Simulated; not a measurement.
The numbers below are computed, except where a source is named.
Rb+, configuration [Kr] (the NIST ground configuration). Level of theory: scalar-relativistic Kohn-Sham, LB94 model potential, spin-unpolarised, spherical densities, finite nucleus; Fermi nuclear charge, rms radius 4.2036 fm (a radial shooting solver on a logarithmic mesh with Libxc functionals).

Unscreened Slater integrals over Kohn-Sham orbitals (cm^-1). Empty in this configuration: 5s.

integral    value
F0(4p,4p)  116190
F2(4p,4p)   60051
F0(4p,4s)  125420
G1(4p,4s)   82713
F0(4p,3d)  152690
F2(4p,3d)   31847
G1(4p,3d)   10274
G3(4p,3d)  9650.2
F0(4p,3p)  152730
F2(4p,3p)   31470
G0(4p,3p)  7728.0
G2(4p,3p)  9061.9
F0(4p,5s)   63425
G1(4p,5s)  6182.1
F0(4s,4s)  137460
F0(4s,3d)  176500
G2(4s,3d)   14678
F0(4s,3p)  176600
G1(4s,3p)   12703
F0(4s,5s)   64760
G0(4s,5s)  3571.4
F0(3d,3d)  384540
F2(3d,3d)  185660
F4(3d,3d)  117120
F0(3d,3p)  380810
F2(3d,3p)  183280
G1(3d,3p)  219480
G3(3d,3p)  137030
F0(3d,5s)   69595
G2(3d,5s)  1826.7
F0(3p,3p)  381400
F2(3p,3p)  191680
F0(3p,5s)   69606
G1(3p,5s)  1656.6
F0(5s,5s)   51124

Time and hardware: the calculation behind this took 3.2 s of wall time on one thread (processor not recorded).
